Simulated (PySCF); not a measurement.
Two species compared at the same levels of theory.

First species: FH₈N₃Si₃.
Numbering: `[F:1][SiH:2]1[NH:3][SiH2:4][NH:5][SiH2:6][NH:7]1` (hydrogens: H8 on Si2; H9 on N3; H10, H11 on Si4; H12 on N5; H13, H14 on Si6; H15 on N7)

Second species: CH9ClGe3.
Numbering: `[Cl:1][CH2:2][GeH:3]([GeH3:4])[GeH3:5]` (hydrogens: H6, H7 on C2; H8 on Ge3; H9, H10, H11 on Ge4; H12, H13, H14 on Ge5)

Levels: CAM-B3LYP/def2-SVPD for HOMO energy, LUMO energy, HOMO–LUMO gap and static isotropic polarisability; TDDFT CAM-B3LYP/def2-SVPD for lowest singlet excitation; TDA CAM-B3LYP/def2-SVPD for lowest triplet excitation (Tamm–Dancoff); ΔSCF CAM-B3LYP/def2-SVPD for vertical ionisation energy. Geometries: PBE0-D3(BJ)/def2-SVP. Each species is one conformer at its optimised geometry, gas phase, non-relativistic unless stated. Electronic properties by PySCF.

Dipoles, sizes and rotational constants follow the conformer. The torsions of the flexible species, by atom-mapped SMILES:
- `[Cl:1][CH2:2][GeH:3]([GeH3:4])[GeH3:5]`: Cl1–C2–Ge3–Ge4 -60°

The conformers of `F[SiH]1N[SiH2]N[SiH2]N1` aren't listed.

Question: Which of the two has the higher vertical ionisation energy, and by how much?

Answer: The first: 9.68 eV against 9.61 eV, a difference of 0.07 eV.

Question: Which of the two has the higher HOMO–LUMO gap, and by how much?

Answer: The first: 9.82 eV against 9.37 eV, a difference of 0.45 eV.

Question: Which of the two has the higher static isotropic polarisability, and by how much?

Answer: The second: 126.9 au against 91.9 au, a difference of 35.0 au.

Question: Which of the two has the higher T1 energy, and by how much?

Answer: The first: 6.21 eV against 5.79 eV, a difference of 0.42 eV.

Question: Which of the two has the higher LUMO energy, and by how much?

Answer: The first: 0.86 eV against 0.40 eV, a difference of 0.46 eV.

On the first: The polarisability is 13.61 Å³ as a volume (1 au = 0.148185 Å³), or 1.15 au for each of the 80 electrons. S1 lies 3.27 eV below the HOMO–LUMO gap; its leading configuration is HOMO→LUMO, weight 0.67.

On the second: The principal polarisabilities are 114.7, 123.7 and 142.2 au; their mean is the isotropic value. The ΔSCF ionisation energy exceeds −ε(HOMO) by 0.64 eV with CAM-B3LYP. Relativistic effects, spin–orbit coupling among them, are left out although an element past zinc is present.

Time and hardware: of two timed runs behind this (TDDFT CAM-B3LYP/def2-SVPD; inputs of 14 to 15 atoms), the shorter took 2.4 min of wall time and the longer 3.7 min, on one thread (processor not recorded).
